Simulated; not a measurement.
Vertical ionisation energy (eV) of eight boron compounds: PBE beside PBE0, computed with an electronic-structure code for isolated molecules in the bases named; differences from unrounded values. The eight are the first of their class met in an unordered collection, after screening for sound electronic states; none was chosen by its value. Functionals give these values as differences of separate SCF runs (ΔSCF), EOM-CCSD as a root; each molecule has one DFT geometry for both levels.

```json
[
 {"molecule": "B(Br)2(NH2) (BBr2H2N), SMILES B(N)(Br)Br", "basis": "def2-SVPD", "PBE0": "10.30"},
 {"molecule": "B(CCH)(Cl)(OMe) (C3H4BClO), SMILES ClB(OC)C#C", "basis": "def2-SVPD", "PBE0": "10.49"},
 {"molecule": "B(Me)2(NH2) (C₂H₈BN), SMILES CB(C)N", "basis": "def2-SVPD", "PBE0": "10.37"},
 {"molecule": "B3H3O3, SMILES B1OBOBO1", "basis": "def2-SVPD", "PBE0": "11.92"},
 {"molecule": "B(Cl)(Me)(OMe) (C2H6BClO), SMILES COB(C)Cl", "basis": "def2-SVPD", "PBE0": "10.84"},
 {"molecule": "C2H8BN, SMILES N(C)BC", "basis": "def2-SVPD", "PBE0": "9.77"},
 {"molecule": "B(Cl)2(Me)(OH2) (CH5BCl2O), SMILES ClB(Cl)C.O (of its parts, which are bonded in the computed structure), neutral, multiplicity 1", "basis": "def2-SVPD", "PBE0": "10.59"},
 {"molecule": "B(F)(Br)(Et) (C₂H₅BBrF), SMILES FB(CC)Br", "basis": "def2-SVPD", "PBE0": "10.76"}
]
```

Problem. Estimate the PBE values and say how PBE differs from PBE0 over the set. (Estimate from the structure and the level; the computed values follow.)

Solution. 
```csv
molecule,PBE,difference
"B(Br)2(NH2) (BBr2H2N), SMILES B(N)(Br)Br",9.86,-0.44
"B(CCH)(Cl)(OMe) (C3H4BClO), SMILES ClB(OC)C#C",10.07,-0.41
"B(Me)2(NH2) (C₂H₈BN), SMILES CB(C)N",10.09,-0.29
"B3H3O3, SMILES B1OBOBO1",11.28,-0.64
"B(Cl)(Me)(OMe) (C2H6BClO), SMILES COB(C)Cl",10.34,-0.50
"C2H8BN, SMILES N(C)BC",9.70,-0.08
"B(Cl)2(Me)(OH2) (CH5BCl2O), SMILES ClB(Cl)C.O (of its parts, which are bonded in the computed structure), neutral, multiplicity 1",10.13,-0.46
"B(F)(Br)(Et) (C₂H₅BBrF), SMILES FB(CC)Br",10.34,-0.42
```
PBE lies below PBE0 in 8 and above it in 0 of the eight; the mean signed difference is -0.40 and the largest -0.64 eV.
